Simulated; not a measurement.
`B[O][AlH][BH2]` + `OC([SiH3])Cl` → `BC([SiH3])Cl` + `B[O][AlH][OH]`  (redistribution)

Gas-phase electronic energies from the program, PBE0-D4/def2-TZVP geometries. CCSD(T)/CBS adds triple-zeta CCSD(T) − MP2 to the extrapolated MP2 energy (def2 sets, frozen cores). Functionals use def2-TZVPP. B3LYP here is the variant with VWN-RPA as its local correlation; programs differ in this. One conformer a species, not always the lowest.

`B[O][AlH][BH2]`:

Cartesian coordinates in Å:
```
B 1.880 -1.217 0.030
O 0.912 -0.363 -0.297
Al -0.327 0.717 -0.699
B -1.988 0.817 0.615
H 2.793 -0.847 0.724
H 1.832 -2.354 -0.368
H -0.111 1.548 -2.032
H -2.033 1.574 1.544
H -2.959 0.126 0.483
```

`OC([SiH3])Cl`:

Cartesian coordinates in Å:
```
O 0.855 -0.711 -1.219
C 0.194 -0.672 -0.010
Si -0.612 1.034 0.230
Cl 1.336 -0.918 1.393
H 1.202 -1.597 -1.371
H -0.522 -1.491 0.105
H 0.452 2.064 0.221
H -1.329 1.020 1.527
H -1.576 1.271 -0.876
```

`BC([SiH3])Cl`:

```xyz
10

B     0.686   -0.052   -1.373
C    -0.014    0.747   -0.273
Si   -0.339   -0.495    1.147
Cl   -1.602    1.469   -0.675
H     0.102   -0.440   -2.338
H     1.830   -0.354   -1.192
H     0.609    1.522    0.182
H    -1.075    0.230    2.208
H     0.956   -0.998    1.674
H    -1.151   -1.628    0.640
```

`B[O][AlH][OH]`:

```xyz
8

B    -0.474   -0.617   -1.641
O    -0.089    0.017   -0.533
Al    0.402    0.843    0.850
O     0.432    0.064    2.344
H     0.344   -1.197   -2.309
H    -1.635   -0.605   -1.960
H     0.833    2.342    0.752
H     0.187   -0.846    2.497
```

| level | ΔE (kJ/mol) |
| --- | --- |
| B3LYP-D4 | -269.9 |
| r2SCANh-D4 | -276.4 |
| r2SCAN0-D4 | -278.0 |
| HF/def2-SVP | -253.9 |
| MP2/def2-SVP | -276.7 |
| CCSD/def2-SVP | -259.6 |
| CCSD(T)/def2-SVP | -259.1 |
| CCSD/def2-TZVPP | -273.5 |

**Question.** What does CCSD(T)/CBS give? (Estimate.)

**Answer.** The calculation gave: -276.5 kJ/mol. The listed levels differ from it by 6.6, 0.1, -1.5, 22.6, -0.2, 16.9, 17.4, 3.0 kJ/mol.

Largest T1 diagnostic among the species: 0.014.

From BLYP to BHLYP (50 % exact exchange), in def2-TZVPP and without D4, ΔE moves by −12.4 kJ/mol. At CCSD(T), def2-SVP lies +17.5 kJ/mol from the extrapolated value and def2-TZVPP +2.8 kJ/mol.

CCSD(T)/CBS has its own doubt, a few kJ/mol and more with outer-core shells, so smaller differences from it don't rank the levels.

Wall times of runs on species here (8 to 10 atoms): CCSD(T)/def2-SVP single point (4 runs), 1.8 to 6 s each; PBE0-D4/def2-TZVPP single point (4 runs), 2.1 to 7.5 s each; r2SCAN0-D4/def2-TZVPP single point (4 runs), 4.1 to 11 s each; r2SCANh-D4/def2-TZVPP single point (4 runs), 4.1 to 11 s each; CCSD(T)/def2-TZVPP single point (4 runs), 41 s to 2.2 min each; PBE0-D4/def2-TZVP vibrational analysis (4 runs), 81 s to 4.4 min each. They ran on 2 threads of Arm Neoverse V2 or Intel Xeon Platinum 8259CL. The hosts were shared with other jobs. The program was a development build.
